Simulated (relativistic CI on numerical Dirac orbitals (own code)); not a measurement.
## Radial parameters of Cf⁶⁺

Calculated at this level of theory: Dirac-Coulomb-Breit CI, separate exchange-only KLI orbitals for each configuration, a model potential for QED, unscaled Slater integrals (own radial code, finite nucleus).

Slater integrals F^k, G^k are unscaled and averaged over j, outside the closed core [Xe] 4f14 5d10 6p6; ζ comes from projecting the Hamiltonian with its Breit term on Σ l·s of the shell.

- 5f6 6s2: F^2(5f,5f) = 98884, F^4(5f,5f) = 65386, F^6(5f,5f) = 48309, ζ(5f) = 4264.6 cm⁻¹; <r>(5f) = 1.021, <r^2>(5f) = 1.218 (bohr units).
- 5f5 6s2 7s: F^2(5f,5f) = 101500, F^4(5f,5f) = 67323, F^6(5f,5f) = 49824, ζ(5f) = 4487.6, G^3(5f,7s) = 6622.4 cm⁻¹; <r>(5f) = 0.9976, <r^2>(5f) = 1.159, <r>(7s) = 2.477, <r^2>(7s) = 6.776 (bohr units).
- 5f5 6s2 7p: F^2(5f,5f) = 101690, F^4(5f,5f) = 67467, F^6(5f,5f) = 49936, ζ(5f) = 4490.3, F^2(5f,7p) = 19968, G^2(5f,7p) = 5100.7, G^4(5f,7p) = 4798, ζ(7p) = 22684 cm⁻¹; <r>(5f) = 0.9961, <r^2>(5f) = 1.155, <r>(7p) = 2.902, <r^2>(7p) = 9.319 (bohr units).

Averages of the first 5 configurations, taken without configuration mixing, which lowers the lowest level and can move excited configurations by several eV; other configurations of the list can lie among them:

```json
{"Configuration": "5f6 6s2", "Parity": "even", "States": "3003", "Average energy above the lowest level (eV)": "11.2"}
{"Configuration": "5f5 6s2 7s", "Parity": "odd", "States": "4004", "Average energy above the lowest level (eV)": "43.1"}
{"Configuration": "5f5 6s2 7p", "Parity": "even", "States": "12012", "Average energy above the lowest level (eV)": "54.0"}
{"Configuration": "5f7 6s", "Parity": "odd", "States": "6864", "Average energy above the lowest level (eV)": "65.4"}
{"Configuration": "5f5 6s2 8s", "Parity": "odd", "States": "4004", "Average energy above the lowest level (eV)": "68.2"}
```

Time and hardware: the calculation behind this took 4.7 s of wall time on one thread (processor not recorded).
